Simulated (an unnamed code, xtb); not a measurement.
One start, two levels: [WCl5]+ (intended: SMILES [Cl][W+]([Cl])([Cl])([Cl])[Cl]), bond W1-Cl2 stretched by 0.5 A.

```xyz
6

W      0.0051    -0.0239     0.0784
Cl    -0.0739     0.6550    -2.5199
Cl     1.4240     1.6566     0.4758
Cl    -1.4234    -1.6958    -0.3121
Cl     1.4917    -1.4549     0.7989
Cl    -1.4238     0.8629     1.4786
```
Charge +1, spin multiplicity 1.

With GFN2-xTB in xtb the first stationary point (minimum) lies 78.8 kJ/mol below the start; the intended bonds are there; point group D3h.

**Question.** What does PBE0/def2-TZVP with def2 ECPs, restricted (unnamed code) give from the same start?

**Answer.** The same connectivity: the first stationary point (minimum) lies 129.4 kJ/mol below the start; the intended bonds are there; point group D3h.
Bonds (Å): W1–Cl2 2.202, W1–Cl3 2.245, W1–Cl4 2.245, W1–Cl5 2.202, W1–Cl6 2.202; angles (°): Cl2–W1–Cl3 90.0, Cl2–W1–Cl4 90.0, Cl2–W1–Cl5 120.0, Cl2–W1–Cl6 120.0, Cl3–W1–Cl4 180.0, Cl3–W1–Cl5 90.0, Cl3–W1–Cl6 90.0, Cl4–W1–Cl5 90.0, Cl4–W1–Cl6 90.0, Cl5–W1–Cl6 120.0. Spin–orbit coupling is left out, which matters for heavy atoms. Bonds are judged by distance (1.2 times the sum of covalent radii, 1.32 for bridging hydrogen, 1.5 where pieces are held stiffly; atoms across a flat four-ring of two O, N, S or halogen bridges, and doubly bridged s-block atoms, are not joined).
